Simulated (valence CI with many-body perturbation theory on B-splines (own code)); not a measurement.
E1 transitions of Ds105+

Level of theory: relativistic CI+MBPT: three valence electrons over a frozen Dirac-Fock core [He], radial functions for each j: 11 s, 11 p, 9 d, 7 f, 5 g, 2 h, 1 i, with the one-electron correlation potential Σ1 (screened to all orders), the two-electron term Σ2, the three-electron term Σ3, Breit, model QED; selected single and double excitations, second order for the rest (own B-spline code, finite nucleus).

The last digits are not significant, and no measured levels were compared; by estimate large intervals hold to a few tenths of a per cent, small ones and those within an open d or f shell to about a per cent.

Lines 201 to 250 of 277 in falling wavelength, among levels below 339000 × 10³ cm⁻¹, chosen from the strongest by gf and those to the six lowest levels. Wavelengths and rates use the calculated energies. Electric multipoles are in the length gauge, E1 and E2 with the static RPA response of the core. Weak lines are less certain than strong ones. Lines between different terms over intervals too small for the method are left out, as are lines whose strength nearly cancels. The highest levels of a list are the least certain.

Levels are named by their leading jj configuration (3d3/2^4 stands for four electrons in 3d with j = 3/2), which in mixed levels can hold well under half, so a name can repeat and another be missing. Letters in brackets count levels of one name in rising energy.

| λ vac (nm) | Upper | Lower | A (s⁻¹) | S (a.u.) with core polarisation | S without |
| --- | --- | --- | --- | --- | --- |
| 0.04291 | (2s 2p1/2 4s) J=3/2 | (2s 2p1/2 2p3/2) J=3/2 [a] | 5.02e+13 | 7.84e-06 | 7.83e-06 |
| 0.04248 | (2s 2p1/2 3s) J=1/2 [a] | (2s 2p1/2^2) J=1/2 | 1.77e+14 | 1.34e-05 | 1.34e-05 |
| 0.04243 | (2s 2p1/2 3s) J=3/2 | (2s 2p1/2^2) J=1/2 | 3.55e+14 | 5.35e-05 | 5.34e-05 |
| 0.04234 | (2s 2p3/2 3s) J=3/2 [a] | (2s 2p1/2 2p3/2) J=3/2 [b] | 2.34e+13 | 3.51e-06 | 3.50e-06 |
| 0.04232 | (2s 2p1/2 3s) J=1/2 [b] | (2s 2p1/2^2) J=1/2 | 1.29e+14 | 9.65e-06 | 9.62e-06 |
| 0.04220 | (2s 2p3/2 3s) J=5/2 | (2s 2p1/2 2p3/2) J=5/2 | 2.73e+14 | 6.09e-05 | 6.07e-05 |
| 0.04219 | (2s^2 3s) J=1/2 | (2s^2 2p1/2) J=1/2 | 3.80e+14 | 2.82e-05 | 2.81e-05 |
| 0.04216 | (2s 2p3/2 3s) J=1/2 | (2s 2p1/2 2p3/2) J=3/2 [b] | 4.70e+14 | 3.48e-05 | 3.47e-05 |
| 0.04215 | (2s 2p3/2 3s) J=5/2 | (2s 2p1/2 2p3/2) J=3/2 [a] | 2.55e+14 | 5.65e-05 | 5.63e-05 |
| 0.04213 | (2s 2p3/2 3s) J=3/2 [b] | (2s 2p1/2 2p3/2) J=3/2 [b] | 1.86e+14 | 2.74e-05 | 2.73e-05 |
| 0.04212 | (2s 2p3/2 3s) J=3/2 [a] | (2s 2p1/2 2p3/2) J=5/2 | 3.01e+14 | 4.44e-05 | 4.43e-05 |
| 0.04207 | (2s 2p3/2 3s) J=3/2 [a] | (2s 2p1/2 2p3/2) J=3/2 [a] | 6.74e+13 | 9.92e-06 | 9.89e-06 |
| 0.04158 | (2s 2p1/2 3p1/2) J=1/2 [a] | (2s^2 2p1/2) J=1/2 | 1.32e+15 | 9.38e-05 | 9.38e-05 |
| 0.04157 | (2p1/2 2p3/2 3p1/2) J=1/2 | (2s 2p1/2 2p3/2) J=3/2 [b] | 5.12e+14 | 3.63e-05 | 3.63e-05 |
| 0.04156 | (2p1/2 2p3/2 3p1/2) J=5/2 | (2s 2p1/2 2p3/2) J=3/2 [b] | 2.46e+15 | 5.23e-04 | 5.23e-04 |
| 0.04154 | (2s 2p1/2 3p1/2) J=3/2 | (2s^2 2p1/2) J=1/2 | 3.54e+15 | 5.01e-04 | 5.01e-04 |
| 0.04148 | (2p1/2^2 3p1/2) J=1/2 | (2s 2p1/2^2) J=1/2 | 5.35e+15 | 3.77e-04 | 3.77e-04 |
| 0.04146 | (2s 2p3/2 3p1/2) J=5/2 | (2s^2 2p3/2) J=3/2 | 3.39e+15 | 7.15e-04 | 7.14e-04 |
| 0.04144 | (2s 2p3/2 3p1/2) J=3/2 [a] | (2s^2 2p3/2) J=3/2 | 1.37e+15 | 1.92e-04 | 1.92e-04 |
| 0.04139 | (2p1/2 2p3/2 3p1/2) J=3/2 [b] | (2s 2p1/2 2p3/2) J=3/2 [b] | 1.29e+15 | 1.80e-04 | 1.80e-04 |
| 0.04137 | (2s 2p1/2 3p1/2) J=1/2 [b] | (2s^2 2p1/2) J=1/2 | 2.19e+15 | 1.53e-04 | 1.53e-04 |
| 0.04136 | (2p1/2 2p3/2 3p1/2) J=3/2 [a] | (2s 2p1/2 2p3/2) J=5/2 | 1.36e+15 | 1.89e-04 | 1.89e-04 |
| 0.04136 | (2p1/2 2p3/2 3p1/2) J=5/2 | (2s 2p1/2 2p3/2) J=5/2 | 2.49e+15 | 5.22e-04 | 5.22e-04 |
| 0.04132 | (2p1/2 2p3/2 3p1/2) J=1/2 | (2s 2p1/2 2p3/2) J=3/2 [a] | 4.18e+15 | 2.91e-04 | 2.91e-04 |
| 0.04131 | (2p1/2 2p3/2 3p1/2) J=3/2 [a] | (2s 2p1/2 2p3/2) J=3/2 [a] | 2.40e+15 | 3.34e-04 | 3.34e-04 |
| 0.04131 | (2p1/2 2p3/2 3p1/2) J=5/2 | (2s 2p1/2 2p3/2) J=3/2 [a] | 3.47e+14 | 7.24e-05 | 7.24e-05 |
| 0.04130 | (2s 2p1/2 4d3/2) J=3/2 [a] | (2s 2p1/2 2p3/2) J=3/2 [b] | 1.70e+14 | 2.36e-05 | 2.36e-05 |
| 0.04125 | (2s 2p1/2 4d3/2) J=5/2 | (2s 2p1/2 2p3/2) J=3/2 [b] | 5.95e+13 | 1.24e-05 | 1.24e-05 |
| 0.04124 | (2s 2p1/2 4d3/2) J=3/2 [b] | (2s 2p1/2 2p3/2) J=3/2 [b] | 7.81e+13 | 1.08e-05 | 1.08e-05 |
| 0.04124 | (2s 2p1/2 4d3/2) J=1/2 | (2s 2p1/2 2p3/2) J=3/2 [b] | 1.10e+14 | 7.63e-06 | 7.63e-06 |
| 0.04123 | (2s 2p3/2 3p1/2) J=1/2 | (2s^2 2p3/2) J=3/2 | 3.34e+15 | 2.31e-04 | 2.31e-04 |
| 0.04123 | (2s 2p3/2 3p1/2) J=3/2 [b] | (2s^2 2p3/2) J=3/2 | 2.13e+15 | 2.95e-04 | 2.95e-04 |
| 0.04119 | (2p1/2 2p3/2 3p1/2) J=3/2 [b] | (2s 2p1/2 2p3/2) J=5/2 | 2.85e+15 | 3.93e-04 | 3.92e-04 |
| 0.04114 | (2p1/2 2p3/2 3p1/2) J=3/2 [b] | (2s 2p1/2 2p3/2) J=3/2 [a] | 4.47e+14 | 6.14e-05 | 6.14e-05 |
| 0.04105 | (2s 2p1/2 4d3/2) J=3/2 [a] | (2s 2p1/2 2p3/2) J=3/2 [a] | 1.89e+14 | 2.58e-05 | 2.58e-05 |
| 0.04105 | (2s 2p1/2 4d3/2) J=5/2 | (2s 2p1/2 2p3/2) J=5/2 | 2.89e+14 | 5.93e-05 | 5.93e-05 |
| 0.04104 | (2s 2p1/2 4d3/2) J=3/2 [b] | (2s 2p1/2 2p3/2) J=5/2 | 5.05e+13 | 6.89e-06 | 6.90e-06 |
| 0.04100 | (2s^2 4d3/2) J=3/2 | (2s^2 2p3/2) J=3/2 | 3.12e+14 | 4.24e-05 | 4.25e-05 |
| 0.04099 | (2s 2p1/2 4d3/2) J=3/2 [b] | (2s 2p1/2 2p3/2) J=3/2 [a] | 8.10e+13 | 1.10e-05 | 1.10e-05 |
| 0.04092 | (2s 2p1/2 4d5/2) J=5/2 [a] | (2s 2p1/2 2p3/2) J=3/2 [b] | 5.30e+14 | 1.08e-04 | 1.08e-04 |
| 0.04087 | (2s 2p1/2 4d5/2) J=3/2 | (2s 2p1/2 2p3/2) J=1/2 | 2.01e+15 | 2.71e-04 | 2.71e-04 |
| 0.04087 | (2s 2p1/2 4d5/2) J=5/2 [b] | (2s 2p1/2 2p3/2) J=3/2 [b] | 1.83e+15 | 3.70e-04 | 3.70e-04 |
| 0.04087 | (2p1/2^2 4d5/2) J=5/2 | (2p1/2^2 2p3/2) J=3/2 | 2.57e+15 | 5.20e-04 | 5.21e-04 |
| 0.04086 | (2s 2p1/2 4d5/2) J=3/2 | (2s 2p1/2 2p3/2) J=3/2 [b] | 4.61e+14 | 6.22e-05 | 6.22e-05 |
| 0.04068 | (2s 2p1/2 4d5/2) J=5/2 [a] | (2s 2p1/2 2p3/2) J=3/2 [a] | 2.13e+15 | 4.25e-04 | 4.25e-04 |
| 0.04068 | (2s 2p1/2 4d5/2) J=7/2 | (2s 2p1/2 2p3/2) J=5/2 | 2.63e+15 | 7.00e-04 | 7.00e-04 |
| 0.04067 | (2s 2p1/2 4d5/2) J=5/2 [b] | (2s 2p1/2 2p3/2) J=5/2 | 4.19e+14 | 8.34e-05 | 8.35e-05 |
| 0.04067 | (2s 2p1/2 4d5/2) J=3/2 | (2s 2p1/2 2p3/2) J=5/2 | 2.51e+13 | 3.33e-06 | 3.33e-06 |
| 0.04063 | (2s^2 4d5/2) J=5/2 | (2s^2 2p3/2) J=3/2 | 2.61e+15 | 5.18e-04 | 5.18e-04 |
| 0.04062 | (2s 2p1/2 4d5/2) J=5/2 [b] | (2s 2p1/2 2p3/2) J=3/2 [a] | 4.20e+14 | 8.33e-05 | 8.34e-05 |

Run time: the run behind this took 1.7 min (wall time) on one thread of Intel Xeon Platinum 8488C (Sapphire Rapids). The host was shared with other jobs, which can slow a run.
